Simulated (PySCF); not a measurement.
**A parent and its derivatives**

Level of theory: PySCF 2.14.0, density-fitted response routines, TDDFT CAM-B3LYP/def2-SVPD, vertical, gas phase, core orbitals frozen in the response, def2 core potentials past Kr. Geometries: PBE0-D3(BJ)/def2-SVP; one conformer of each isolated species. Triplets are in the Tamm–Dancoff approximation. 'Strongest' means the level of largest summed f among the lowest 10 singlets; it needn't be the same kind of state in each. Atoms past krypton carry core potentials; spin–orbit coupling is left out.

Parent: Au(NCMe)Cl (`CC#[N]->[Au][Cl]`), with lowest singlet excitation energy 5.58 eV, HOMO energy -8.33 eV, oscillator strength of the strongest level 0.22, S1–T1 gap 0.36 eV. Its spectrum: 5.58 eV (f 0.000); 5.63 eV (f 0.000 summed over 2 states); 5.90 eV (f 0.004 summed over 2 states); 6.00 eV (f 0.096 summed over 2 states); 6.16 eV (f 0.224).

Shifts from the parent:

```csv
change,SMILES,Δ S1 (eV),Δ HOMO (eV),Δ f (strongest),Δ S1−T1 (eV)
anion: Cl to CN,CC#[N]->[Au][C]#N,+0.27,-0.84,+0.17,+0.16
anion: Cl to Me,CC#[N]->[Au][CH3],-0.33,+0.86,-0.13,+0.02
anion: Cl to OAc1,CC#[N]->[Au][O]C(C)=O,-0.21,+0.39,-0.16,-0.13
anion: Cl to SH,CC#[N]->[Au][SH],-1.03,+1.38,-0.11,-0.28
anion: Cl to Br,CC#[N]->[Au][Br],-0.18,+0.40,+0.01,-0.07
```

Predict the same shifts for this change: anion: Cl to SiH3 (`CC#[N]->[Au][SiH3]`).

Δ lowest singlet excitation energy -0.28 eV, Δ HOMO energy +0.63 eV, Δ oscillator strength of the strongest level -0.10, Δ S1–T1 gap +0.23 eV. Spectrum: 234 nm (f 0.128 summed over 2 states); 207 nm (f 0.078); 201 nm (f 0.001 summed over 2 states); 198 nm (f 0.005 summed over 2 states); 197 nm (f 0.000). S1 falls most with anion: Cl to SH (-1.03 eV), and it rises most with anion: Cl to CN (+0.27 eV). S1 is simply the lowest singlet of each species and needn't be the same kind of state throughout. Over these 6 changes the shifts of S1 and of the HOMO–LUMO gap correlate with r = 0.98.

Lowest levels of each derivative:
- `CC#[N]->[Au][C]#N`: 5.84 eV (f 0.093 summed over 2 states); 5.88 eV (f 0.000); 5.96 eV (f 0.000 summed over 2 states)
- `CC#[N]->[Au][CH3]`: 5.25 eV (f 0.090 summed over 2 states); 5.92 eV (f 0.006); 6.01 eV (f 0.000)
- `CC#[N]->[Au][O]C(C)=O`: 5.37 eV (f 0.019); 5.52 eV (f 0.022); 5.82 eV (f 0.000)
- `CC#[N]->[Au][SH]`: 4.55 eV (f 0.001); 4.98 eV (f 0.046); 4.99 eV (f 0.110)
- `CC#[N]->[Au][Br]`: 5.40 eV (f 0.000); 5.44 eV (f 0.000 summed over 2 states); 5.54 eV (f 0.031 summed over 2 states)
- `CC#[N]->[Au][SiH3]`: 5.30 eV (f 0.128 summed over 2 states); 5.98 eV (f 0.078); 6.17 eV (f 0.001 summed over 2 states)

Timing: 7 timed runs behind this (TDDFT CAM-B3LYP/def2-SVPD; inputs of 8 to 14 atoms) took 24 s to 4.5 min of wall time each (median 60 s), on one thread of Arm Neoverse V1 (where recorded). Some hosts were shared with other jobs.
